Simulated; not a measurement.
Calculated with an electronic-structure code (gas phase, PBE0-D4/def2-TZVP geometries, no zero-point term in ΔE). CCSD(T)/CBS adds triple-zeta CCSD(T) − MP2 to the extrapolated MP2 energy (def2 sets, frozen cores). This one scheme is used for every species. Functionals use def2-TZVPP. B3LYP here is the variant with VWN-RPA as its local correlation; programs differ in this. For Se outer-core shells are correlated without core-valence functions, which leaves a few kJ/mol of doubt a bond. Scalar relativity is left out up to krypton. One conformer a species, not always the lowest.

Consider the ligand exchange at the Si–Se bond: `CO[SiH](C)[SeH]` + NH₃ → `CO[SiH](C)N` + H₂Se.

| level | ΔE (kJ/mol) | difference from CCSD(T)/CBS |
| --- | --- | --- |
| PBE-D4 | 18.9 | 5.4 |
| PBE0-D4 | 16.6 | 3.1 |
| B3LYP-D4 | 9.1 | -4.4 |
| ωB97X-V | 7.9 | -5.6 |
| ωB97M-V | 7.8 | -5.7 |
| B2PLYP | 7.5 | -6.0 |
| PBE | 16.8 | 3.3 |
| PBE0 | 14.6 | 1.1 |
| HF/def2-QZVPP | -1.8 | -15.3 |
| HF/CBS(def2) | -2.0 | -15.5 |
| CCSD(T)/CBS | 13.5 | 0 |

Largest T1 diagnostic among the species: 0.010.

The D4 term adds +3.8 kJ/mol with B3LYP and +2.0 kJ/mol with PBE0; it sums over pairs of atoms, weighted by their polarisabilities, and B3LYP, whose exchange is more repulsive, gets the larger term. In def2-TZVPP, CCSD(T) changes the Hartree–Fock value by +10.1 kJ/mol (the triples alone add +2.5 kJ/mol) and MP2 changes it by +14.7 kJ/mol.

CCSD(T)/CBS has its own doubt, a few kJ/mol and more with outer-core shells, so smaller differences from it don't rank the levels.

Wall-clock times of runs on species here (3 to 14 atoms): B3LYP-D4/def2-TZVPP single point (4 runs), 0.81 to 4.1 s each on 2 threads, plus one NVIDIA H100 GPU for 2 of the runs; PBE0-D4/def2-TZVP relaxation (4 runs), 2.4 to 47 s each on 2 threads, plus one NVIDIA H100 GPU for 2 of the runs. The processor was AMD EPYC 7R13. The hosts and some GPUs were shared with other jobs. The program was a development build.
